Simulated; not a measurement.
The numbers below are computed, except where a source is named.
Problem. These are the eigenvalues of the occupied orbitals of an atom or ion with whole-number occupations (eV). Level of theory: scalar-relativistic Kohn-Sham, PBE, spin-polarised, spherical densities, finite nucleus; Fermi nuclear charge, rms radius of each element as measured or else 0.836 A^(1/3) + 0.57 fm (a radial shooting solver on a logarithmic mesh with Libxc functionals).

| orbital | eigenvalue |
|---|---|
| 1s up | -135897.7 |
| 1s down | -135894.0 |
| 2s up | -29012.51 |
| 2s down | -29010.50 |
| 2p up | -24349.56 |
| 2p down | -24346.58 |
| 3s up | -10108.25 |
| 3s down | -10105.26 |
| 3p up | -8813.884 |
| 3p down | -8810.522 |
| 3d up | -7822.085 |
| 3d down | -7818.947 |
| 4s up | -4885.318 |
| 4s down | -4871.640 |
| 4p up | -4403.283 |
| 4p down | -4389.475 |
| 6p up | -1764.110 |

Which element is it, and in what charge state? The configuration may be excited. Open shells, if any, are filled with parallel spins first.

Solution. Z = 97, berkelium, charge +62: Bk62+ in [Ar] 3d10 4s2 4p4 6p1. The list shows which subshells hold electrons but not how many an open one holds; the 1s level, -4994.1 hartree, gives Z - s = 99.9 by -(Z - s)^2/2, which with screening and relativity narrows Z to a few neighbours, and the depths of the outer levels then fix element, charge and occupations together.

Cost: the calculation behind this took 0.25 s on one thread (processor not recorded).
